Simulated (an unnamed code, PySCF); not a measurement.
C3H6OSi, SMILES O=C1CC[SiH2]1. Atoms are numbered in the order given.

```xyz
11

O      2.0110    -0.0431     0.7075
C      0.8587    -0.0666     0.3774
C     -0.2736    -0.9896     0.8841
C     -1.3754    -0.6831    -0.1731
Si    -0.3754     0.7769    -0.8838
H      0.0465    -2.0427     0.9527
H     -0.5609    -0.6662     1.9001
H     -2.3646    -0.4598     0.2510
H     -1.4941    -1.5036    -0.8976
H     -0.8422     2.1354    -0.4785
H     -0.0533     0.7809    -2.3402
```

Geometry optimised at ωB97X-D3(BJ)/def2-SVP. The structure was generated by enumeration, and PubChem lists no compound with its InChIKey, so it may never have been made.

Two levels are set side by side: PBE-D3(BJ)/def2-SVP (unnamed code) and ωB97X-D3(BJ)/def2-SVP (PySCF). Each level has its own optimised geometry; the coordinates shown are those of the second. Frequencies come from the Hessian of PySCF at each geometry. Differences are taken from unrounded values.

```
quantity                            ωB97X-D3(BJ)
----------------------------------  ------------
mean bond length (Å)                       1.414
bond O1–C2 (Å)                             1.199
bond C2–C3 (Å)                             1.546
bond C2–Si5 (Å)                            1.956
bond C3–C4 (Å)                             1.557
bond C4–Si5 (Å)                            1.907
bond C3–H6 (Å)                             1.103
bond C3–H7 (Å)                             1.104
bond C4–H8 (Å)                             1.099
bond C4–H9 (Å)                             1.101
bond Si5–H10 (Å)                           1.492
bond Si5–H11 (Å)                           1.492
highest harmonic wavenumber (cm⁻¹)          3180
mean harmonic wavenumber (cm⁻¹)             1311
zero-point energy (kcal/mol)               50.59
```

**Question.** What does PBE-D3(BJ) give, and how far is it from ωB97X-D3(BJ)? (Estimate from the structure and the level; the computed values follow.)

**Answer.** 
```csv
quantity,PBE-D3(BJ),PBE-D3(BJ) minus ωB97X-D3(BJ)
mean bond length (Å),1.425,0.011
bond O1–C2 (Å),1.207,0.008
bond C2–C3 (Å),1.550,0.004
bond C2–Si5 (Å),1.989,0.033
bond C3–C4 (Å),1.557,0.000
bond C4–Si5 (Å),1.921,0.014
bond C3–H6 (Å),1.112,0.009
bond C3–H7 (Å),1.113,0.009
bond C4–H8 (Å),1.106,0.007
bond C4–H9 (Å),1.108,0.007
bond Si5–H10 (Å),1.508,0.016
bond Si5–H11 (Å),1.508,0.016
highest harmonic wavenumber (cm⁻¹),3085,-95
mean harmonic wavenumber (cm⁻¹),1249,-62
zero-point energy (kcal/mol),48.21,-2.38
```

GGA bonds tend to be longer and softer than those of functionals with exact exchange. Differences between two approximate levels are no errors against the true value.
